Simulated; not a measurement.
All-electron atom: Pu10+ in [Hg] 5f2 6p2. Calculated with a radial shooting solver on a logarithmic mesh with Libxc functionals: Dirac Kohn-Sham, PBE, spin-unpolarised, spherical densities, point nucleus; open shells are shared between the two j in proportion to 2j + 1.

Normalised radial functions P(r) = r R(r) (large component), r in bohr:

r           5d3/2    6p1/2
0.002254   0.0005   0.0315
0.003006   0.0009   0.0418
0.004009   0.0018   0.0559
0.005348   0.0036   0.0749
0.007132   0.0070   0.0998
0.009513   0.0138   0.1308
0.01269    0.0269   0.1660
0.01692    0.0515   0.1988
0.02257    0.0952   0.2159
0.0301     0.1675   0.1956
0.04015    0.2743   0.1139
0.05355    0.4041  -0.0359
0.07142    0.5078  -0.2105
0.09526    0.4878  -0.2979
0.1271     0.2377  -0.1706
0.1695    -0.2327   0.1574
0.226     -0.6676   0.4095
0.3015    -0.6535   0.2377
0.4021    -0.0198  -0.2997
0.5363     0.8499  -0.6086
0.7153     1.3023  -0.2006
0.954      1.0841   0.6154
1.272      0.5579   1.0511
1.697      0.1714   0.8071
2.263      0.0278   0.3280
3.019      0.0020   0.0648
4.026      0.0000   0.0051

5d3/2: eigenvalue -258.98 eV, 2 radial nodes at r = 0.149, 0.405 bohr, <r> = 0.808 bohr, 90 % of the charge inside 1.17 bohr. 6p1/2: eigenvalue -159.24 eV, 4 radial nodes at r = 0.0504, 0.149, 0.346, 0.770 bohr, <r> = 1.37 bohr, 90 % of the charge inside 1.92 bohr.

The calculation behind this needed 0.28 s on one thread (processor not recorded).
